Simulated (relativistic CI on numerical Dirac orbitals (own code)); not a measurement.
## Electric-dipole transitions in Fl CI

Calculated at this level of theory: Dirac-Coulomb-Breit CI, orbitals from a KLI potential per configuration, model QED, unscaled Slater integrals (own radial code, finite nucleus).

Configuration list (outside the closed core [Ne]): 3s2 3p2, 3s2 3p 3d, 3s 3p3, 3s2 3d2, 3p4, 3s 3p2 3d, 3p2 3d2, 3s 3p 3d2, 3p3 3d, 3s2 3d 4s, 3s2 3p 4s, 3s2 3d 4p, 3s2 3p 4p, 3s 3p 3d 4s, 3s2 3p 4d, 3p3 4s. Levels of other configurations are missing.

| λ vac (Å) | Lower | Upper | A (s⁻¹) | E lower (eV) | E upper (eV) |
| --- | --- | --- | --- | --- | --- |
| 1.5418 | 3s2 3p2 3P_1 [2] | 3s2 3p 4d 3P°_2 [170] | 6.72e+14 | 3311.3 | 11352.7 |
| 1.5442 | 3s2 3p2 1D_2 [3] | 3s2 3p 4d 3F°_3 [171] | 7.42e+14 | 3324.1 | 11352.9 |
| 3.2337 | 3s2 3p 3d 3F°_2 [6] | 3s2 3d2 3F_2 [42] | 1.63e+14 | 3689.0 | 7523.2 |
| 3.2692 | 3s2 3p 3d 3P°_2 [10] | 3s2 3d2 3P_1 [78] | 3.42e+14 | 4315.8 | 8108.2 |
| 3.2711 | 3s 3p2 3d 3D_1 [8] | 3s 3p 3d2 3D°_1 [56] | 3.06e+14 | 4033.9 | 7824.2 |
| 3.2730 | 3s2 3p2 3P_0 [1] | 3s2 3p 3d 3D°_1 [7] | 4.15e+14 | 0.0 | 3788.0 |
| 3.2739 | 3s2 3p2 3P_1 [2] | 3s2 3p 3d 3D°_2 [25] | 1.16e+14 | 3311.3 | 7098.4 |
| 3.2757 | 3s2 3p2 3P_1 [2] | 3s2 3p 3d 3P°_1 [24] | 3.57e+14 | 3311.3 | 7096.3 |
| 3.2767 | 3s 3p2 3d 3D_2 [9] | 3s 3p 3d2 3D°_2 [57] | 3.60e+14 | 4048.5 | 7832.3 |
| 3.2768 | 3s2 3p 3d 3P°_2 [10] | 3s2 3d2 3P_2 [76] | 2.72e+14 | 4315.8 | 8099.5 |
| 3.2818 | 3s 3p3 1P°_1 [5] | 3s 3p2 3d 3D_1 [40] | 4.02e+14 | 3681.7 | 7459.6 |
| 3.2841 | 3s2 3p 3d 3F°_3 [11] | 3s2 3d2 1G_4 [75] | 3.08e+14 | 4321.2 | 8096.5 |
| 3.2849 | 3s2 3p2 1D_2 [3] | 3s2 3p 3d 3D°_2 [25] | 3.40e+14 | 3324.1 | 7098.4 |
| 3.2851 | 3s 3p2 3d 3G_4 [30] | 3s 3p 3d2 3F°_4 [153] | 2.28e+14 | 7346.4 | 11120.6 |
| 3.2878 | 3s 3p2 3d 3D_3 [12] | 3s 3p 3d2 3F°_4 [96] | 3.21e+14 | 4652.1 | 8423.1 |
| 3.2890 | 3s 3p3 3P°_2 [4] | 3s 3p2 3d 3D_2 [38] | 2.34e+14 | 3644.9 | 7414.5 |
| 3.2927 | 3s 3p2 3d 3D_2 [13] | 3s 3p 3d2 3G°_3 [98] | 2.48e+14 | 4680.1 | 8445.5 |
| 3.2939 | 3s 3p2 3d 3D_2 [13] | 3s 3p 3d2 3D°_2 [97] | 2.63e+14 | 4680.1 | 8444.2 |
| 3.2946 | 3s2 3p 3d 3F°_3 [11] | 3s2 3d2 3F_3 [74] | 2.37e+14 | 4321.2 | 8084.4 |
| 3.2987 | 3s 3p2 3d 3D_3 [12] | 3s 3p 3d2 5D°_3 [94] | 2.35e+14 | 4652.1 | 8410.7 |
| 3.3068 | 3s2 3p2 1D_2 [3] | 3s2 3p 3d 3F°_3 [22] | 1.79e+14 | 3324.1 | 7073.4 |
| 3.3126 | 3s 3p3 3P°_2 [4] | 3s 3p2 3d 1F_3 [34] | 1.04e+14 | 3644.9 | 7387.7 |
| 3.3194 | 3s2 3p 3d 3D°_1 [7] | 3s2 3d2 3F_2 [42] | 4.69e+14 | 3788.0 | 7523.2 |
| 3.3383 | 3s2 3p 3d 3D°_2 [25] | 3s 3p2 3d 3F_2 [137] | 3.85e+14 | 7098.4 | 10812.4 |
| 3.3388 | 3s2 3p2 1D_2 [3] | 3s 3p3 3P°_1 [21] | 2.16e+14 | 3324.1 | 7037.6 |
| 3.3394 | 3s2 3p 3d 3F°_2 [6] | 3s 3p2 3d 3F_3 [36] | 1.24e+14 | 3689.0 | 7401.8 |
| 3.3409 | 3s 3p2 3d 3D_2 [9] | 3p3 3d 3F°_3 [53] | 2.20e+14 | 4048.5 | 7759.6 |
| 3.3446 | 3s2 3p 3d 3F°_3 [22] | 3s 3p2 3d 3F_3 [133] | 2.85e+14 | 7073.4 | 10780.4 |
| 3.3521 | 3s2 3p 3d 3F°_2 [6] | 3s 3p2 3d 1F_3 [34] | 1.11e+14 | 3689.0 | 7387.7 |
| 3.3751 | 3s2 3d2 3F_2 [42] | 3s 3p 3d2 3G°_3 [160] | 4.92e+14 | 7523.2 | 11196.7 |

Terms are leading LS components. Brackets give the number of a level in order of energy, since labels repeat. The list gives strong lines, with weight on those to low levels, without lines whose two gauges differ by over a factor of 2.5, among the lowest 200 of 434 levels, so that lines to higher ones, which can be the strongest, are missing. Levels whose partners in the same complex of configurations lie outside the list can be far off, and so can their lines. Rates are taken at the computed energies, electric ones in the length gauge.

At this charge energies of transitions that change n are usually good to better than 1 %, and those within a shell (Δn = 0) to a few per cent.

LS names give the leading component of a level, which can be under half, so a name can repeat, a term be missing and a line seem to break the LS rules.

Timing: the run behind this needed 0.99 s of wall time on one thread (processor not recorded).
